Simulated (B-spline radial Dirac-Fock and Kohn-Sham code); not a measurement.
# Form factor and incoherent scattering function of Md³⁸⁺

System: Md³⁸⁺ in the configuration 1s2 2s2 2p6 3s2 3p6 3d10 4s2 4p6 4d10 4f14 5s2 5p1.

Method: configuration-average Dirac-Fock orbitals. Computed with a radial atomic solver. f₀ is the Fourier transform of the spherical electron density, S the Waller-Hartree incoherent function, and s = sin θ/λ.

```csv
s (Å⁻¹),f₀,S
0,63.000,0.000
0.05,62.918,0.070
0.1,62.674,0.277
0.15,62.271,0.615
0.2,61.714,1.076
0.25,61.010,1.646
0.3,60.168,2.313
0.35,59.199,3.060
0.4,58.114,3.873
0.45,56.925,4.735
0.5,55.647,5.634
0.6,52.872,7.493
0.7,49.898,9.375
0.8,46.825,11.237
0.9,43.742,13.054
1,40.722,14.820
1.1,37.823,16.531
1.2,35.085,18.182
1.4,30.188,21.296
1.6,26.117,24.145
1.8,22.837,26.747
2,20.254,29.151
2.5,16.051,34.567
3,13.659,39.227
3.5,11.899,42.986
4,10.313,45.885
5,7.642,49.968
6,5.966,52.809
```

f₀ starts at the number of electrons, 63, and has fallen to half at s ≈ 1.35 Å⁻¹. The sum of ⟨r²⟩ over the electrons is 4.441 bohr².
